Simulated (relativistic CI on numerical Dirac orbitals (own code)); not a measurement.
**Sensitivity of the levels of Cn LXXVI to α and to the nuclear radius**

Method of calculation: Dirac-Coulomb-Breit CI, KLI orbitals optimised for each configuration, derivatives by finite differences, unscaled Slater integrals, QED left out (own radial code, finite nucleus).

Configuration list (outside the closed core [Ar] 3d10): 4s2 4p6 4d, 4s2 4p6 4f, 4s2 4p5 4d2, 4s2 4p5 4d 4f, 4s 4p6 4d2, 4s 4p6 4d 4f. Double excitations out of closed p, d and f shells are left out; levels of such configurations are missing from the list, as are those of other unlisted configurations, and high levels can miss mixing partners.

With x = (α/α₀)² − 1 an excitation energy changes as ω = ω₀ + qx; K = 2q/ω₀ is the relative enhancement. Terms are leading LS components, so labels can repeat. The field-shift factor is F = δν/δ⟨r²⟩ for the transition from the lowest level.

Lowest level 4s2 4p6 4d 2D_3/2.

```
               Level  ω₀ (cm⁻¹)   q (cm⁻¹)      K  F (GHz/fm²)
   4s2 4p6 4d 2D_5/2    1319101   1.39e+06   2.11          395
 4s2 4p5 4d2 4D°_3/2    2437090     246700  0.202          459
 4s2 4p5 4d2 4D°_1/2    2475981     267600  0.216          473
 4s2 4p5 4d2 4F°_5/2    2494345     251900  0.202          459
 4s2 4p5 4d2 2G°_7/2    2504552     243300  0.194          447
 4s2 4p5 4d2 2P°_3/2    2641480     260600  0.197          470
 4s2 4p5 4d2 4D°_5/2    3709627  1.631e+06  0.879          847
 4s2 4p5 4d2 4G°_9/2    3751085   1.63e+06  0.869          832
 4s2 4p5 4d2 4F°_7/2    3769502  1.636e+06  0.868          844
 4s2 4p5 4d2 4D°_3/2    3802166  1.641e+06  0.863          859
 4s2 4p5 4d2 4P°_5/2    3806144  1.637e+06   0.86          853
4s2 4p5 4d2 2H°_11/2    3817234  1.628e+06  0.853          832
 4s2 4p5 4d2 2G°_7/2    3826542  1.631e+06  0.852          853
 4s2 4p5 4d2 2S°_1/2    3861220  1.636e+06  0.847          859
 4s2 4p5 4d2 2G°_7/2    3899302  1.636e+06  0.839          867
 4s2 4p5 4d2 4D°_5/2    3902794  1.633e+06  0.837          861
 4s2 4p5 4d2 4S°_3/2    3927081  1.642e+06  0.836          870
 4s2 4p5 4d2 2G°_9/2    3934389  1.632e+06   0.83          863
 4s2 4p5 4d2 2F°_5/2    3969214  1.539e+06  0.776          888
 4s2 4p5 4d2 2D°_3/2    4127154  1.675e+06  0.812          800
 4s2 4p5 4d2 2P°_1/2    4195443  1.646e+06  0.785          835
  4s2 4p6 4f 2F°_5/2    4424626   1.53e+06  0.692          916
  4s2 4p6 4f 2F°_7/2    4616518  1.883e+06  0.816         1070
```

At this charge energies of transitions that change n are usually good to better than 1 %, and those within a shell (Δn = 0) to a few per cent.
